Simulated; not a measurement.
Calculated with an electronic-structure code (gas phase, PBE0-D4/def2-TZVP geometries, no zero-point term in ΔE). CCSD(T)/CBS is the MP2 limit (def2-TZVPP, def2-QZVPP) plus CCSD(T) − MP2 in def2-TZVPP, frozen cores. Elements past krypton have def2 core potentials. For Ge, Sb, Te outer-core shells are correlated without core-valence functions, which leaves a few kJ/mol of doubt a bond. Scalar relativity is left out up to krypton. Each species was taken in one conformer, which may not be the lowest.

Reaction (cleavage of the B–Sb bond): `[BH2][SbH][TeH]` + `C=C[NH][GeH3]` → `B[N]([GeH3])C=C` + `[SbH2][TeH]`

| species | CCSD(T)/CBS(def2) energy (Eh) |
| --- | --- |
| `[BH2][SbH][TeH]` | -534.92494 |
| `C=C[NH][GeH3]` | -2211.10289 |
| `B[N]([GeH3])C=C` | -2236.53169 |
| `[SbH2][TeH]` | -509.54647 |

Q: Work out ΔE.

A: ΔE = (-2236.53169) + (-509.54647) − (-534.92494) − (-2211.10289) = -0.05033 Eh = -132.1 kJ/mol.

Largest T1 diagnostic among the species: 0.013.

The D4 term adds −4.0 kJ/mol with B3LYP and −2.1 kJ/mol with PBE0; it sums over pairs of atoms, weighted by their polarisabilities, and B3LYP, whose exchange is more repulsive, gets the larger term. In def2-TZVPP, CCSD(T) changes the Hartree–Fock value by −10.0 kJ/mol (the triples alone add −1.7 kJ/mol) and MP2 changes it by −7.5 kJ/mol.

B3LYP here is the variant with VWN-RPA as its local correlation; programs differ in this.

Wall-clock times of runs on species here (5 to 13 atoms): PBE0-D4/def2-TZVPP single point (4 runs), 1.6 to 9 s each on 2 to 4 threads, plus one NVIDIA H100 GPU for one of the runs; PBE0-D4/def2-TZVP vibrational analysis (3 runs), 47 s to 2.2 min each on 2 to 4 threads. They ran on various AMD EPYC and Arm Neoverse processors. The hosts and some GPUs were shared, so the times are rough. The program was a development build.
